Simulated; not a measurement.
The hafnium ion Hf3+, configuration [Kr] 4d10 4f14 5s2 5p5.5 5d1 6d0.5 (fractional occupations, a model configuration). Calculated with a radial shooting solver on a logarithmic mesh with Libxc functionals: Dirac Kohn-Sham, LDA (Slater exchange, Perdew-Wang correlation), spin-unpolarised, spherical densities, finite nucleus; open shells are shared between the two j in proportion to 2j + 1; Fermi nuclear charge, rms radius 5.347 fm.

Normalised radial functions P(r) = r R(r) (large component), r in bohr:

r,6d3/2
0.001794,0.0000
0.002471,0.0000
0.003376,0.0001
0.004649,0.0002
0.006351,0.0004
0.008746,0.0008
0.01195,0.0018
0.01645,0.0040
0.02248,0.0083
0.03096,0.0170
0.04229,0.0321
0.05777,0.0553
0.07956,0.0845
0.1087,0.1045
0.1497,0.0895
0.2045,0.0183
0.2816,-0.0924
0.3847,-0.1582
0.5298,-0.0995
0.7238,0.0705
0.9968,0.2517
1.362,0.3064
1.875,0.1557
2.562,-0.1620
3.5,-0.4704
4.82,-0.5329
6.585,-0.3101
9.068,-0.0802
12.39,-0.0081

6d3/2: eigenvalue -13.293 eV, 3 radial nodes at r = 0.216, 0.645, 2.21 bohr, <r> = 4.59 bohr, 90 % of the charge inside 6.52 bohr.

Timing: the calculation behind this needed 0.29 s of wall time on one thread (processor not recorded).
